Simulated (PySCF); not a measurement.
AlH3OS2. Atoms are numbered in the order given.

```xyz
7

Al     0.3736     0.0009     0.0000
O      2.0639    -0.1596     0.0000
H      2.7330     0.5296     0.0000
S     -0.8034    -1.8378     0.0000
H      0.3064    -2.6149     0.0000
S     -0.6063     1.9580     0.0000
H     -1.8526     1.4283     0.0000
```

Geometry optimised at B3LYP-D3(BJ)/def2-SVP. One conformer was computed; it need not be the lowest.

Calculation: PBE0/def2-TZVP (PySCF).

ESP charges are fitted to the potential on shells at 1.4 to 2.0 van der Waals radii. Atomic charges (e):

```tsv
atom	Mulliken	Löwdin	meta-Löwdin	IAO	ESP fit
Al1	0.54	___	0.88	0.99	0.67
O2	-0.54	-0.13	-0.78	-0.83	-0.77
H3	0.32	___	0.36	0.37	0.47
S4	-0.35	0.18	-0.35	-0.38	-0.42
H5	0.19	___	0.13	0.12	0.23
S6	-0.34	0.18	-0.35	-0.39	-0.38
H7	0.18	___	0.12	0.12	0.20
```

Fill in the missing entries. (Estimate from the structure and the level; the computed values follow.)


- Al1, Löwdin: -0.58
- H3, Löwdin: 0.18
- H5, Löwdin: 0.09
- H7, Löwdin: 0.08
